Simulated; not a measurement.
Species: Fl39+. Configuration: [Xe] 4f14 5d(3/2: 3, 5/2: 4) (not the ground configuration). Method: Dirac Kohn-Sham, BLYP, spin-unpolarised, spherical densities, finite nucleus; Fermi nuclear charge, rms radius 6.1 fm (estimated from 0.836 A^(1/3) + 0.57 fm); computed with a radial shooting solver on a logarithmic mesh with Libxc functionals.

Unscreened Slater integrals over Kohn-Sham orbitals (hartree). Large and small components are both included.

| integral | value |
|---|---|
| F0(5d5/2,5d5/2) | 1.7273 |
| F2(5d5/2,5d5/2) | 0.90750 |
| F4(5d5/2,5d5/2) | 0.62963 |
| F0(5d5/2,5d3/2) | 1.7547 |
| F2(5d5/2,5d3/2) | 0.91930 |
| G2(5d5/2,5d3/2) | 0.91161 |
| G4(5d5/2,5d3/2) | 0.63294 |
| F0(5d5/2,5p3/2) | 1.7709 |
| F2(5d5/2,5p3/2) | 0.93278 |
| G1(5d5/2,5p3/2) | 1.1833 |
| G3(5d5/2,5p3/2) | 0.75659 |
| F0(5d5/2,5p1/2) | 1.8792 |
| G3(5d5/2,5p1/2) | 0.64801 |
| F0(5d3/2,5d3/2) | 1.7842 |
| F2(5d3/2,5d3/2) | 0.93558 |
| F0(5d3/2,5p3/2) | 1.8013 |
| F2(5d3/2,5p3/2) | 0.95063 |
| G1(5d3/2,5p3/2) | 1.2027 |
| G3(5d3/2,5p3/2) | 0.77175 |
| F0(5d3/2,5p1/2) | 1.9191 |
| G1(5d3/2,5p1/2) | 1.1142 |
| F0(5p3/2,5p3/2) | 1.8203 |
| F2(5p3/2,5p3/2) | 0.97066 |
| F0(5p3/2,5p1/2) | 1.9417 |
| G2(5p3/2,5p1/2) | 0.86398 |
| F0(5p1/2,5p1/2) | 2.1120 |

The calculation behind this took 0.19 s on one thread (processor not recorded).
